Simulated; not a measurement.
Problem. Ra21+, 67 electrons, occupied as [Kr] 4d10 4f14 5s2 5p5. Calculated with a radial shooting solver on a logarithmic mesh with Libxc functionals: scalar-relativistic Kohn-Sham, BLYP, spin-polarised, spherical densities, finite nucleus; open shells are filled with parallel spins first (spin-orbit coupling, left out, can overturn this in heavy ions); Fermi nuclear charge, rms radius 5.7211 fm. Some entries of the table are withheld. Estimate them.

orbital  occ.  eigenvalue (hartree)  <r> (bohr)  <r^2> (bohr^2)
1s up       1             -3844.680     0.01457       0.0002963
1s down     1             -3844.670     0.01457       0.0002963
2s up       1             -721.2526     0.06120        0.004451
2s down     1             -721.2474     0.06120        0.004451
2p up       3             -610.9091     0.05638        0.003894
2p down     3             -610.9012     0.05638        0.003894
3s up       1             -191.9823      0.1578         0.02849
3s down     1             -191.9761      0.1578         0.02849
3p up       3             -160.9545      0.1610         0.03007
3p down     3             -160.9475      0.1610         0.03007
3d up       5             -132.1484      0.1461         0.02495
3d down     5             -132.1416      0.1461         0.02495
4s up       1             -59.89198      0.3427          0.1324
4s down     1             -59.88063      0.3427          0.1324
4p up       3             -49.68388      0.3666          0.1525
4p down     3             -49.67185      0.3666          0.1524
4d up       5             -38.77633      0.3804          0.1664
4d down     5             -38.76256      0.3803          0.1662
4f up       7             -26.99448      0.3786          0.1676
4f down     7             -26.97886      0.3782          0.1672
5s up       1             -24.78625      0.6912             (1)
5s down     1             -24.71910      0.6907             (2)
5p up       3             -21.36238      0.7541          0.6344
5p down     2             -21.29067      0.7540          0.6344
5d up       0                   (3)      0.8316          0.7760
5d down     0                   (4)      0.8322          0.7773
6s up       0             -13.66987         (5)           1.621
6s down     0             -13.63535         (6)           1.628

Solution. 
(1) 5s up <r^2> (bohr^2): 0.5316
(2) 5s down <r^2> (bohr^2): 0.5310
(3) 5d up eigenvalue (hartree): -17.43991
(4) 5d down eigenvalue (hartree): -17.36926
(5) 6s up <r> (bohr): 1.209
(6) 6s down <r> (bohr): 1.212

The run behind this needed 0.28 s of wall time on one thread (processor not recorded).
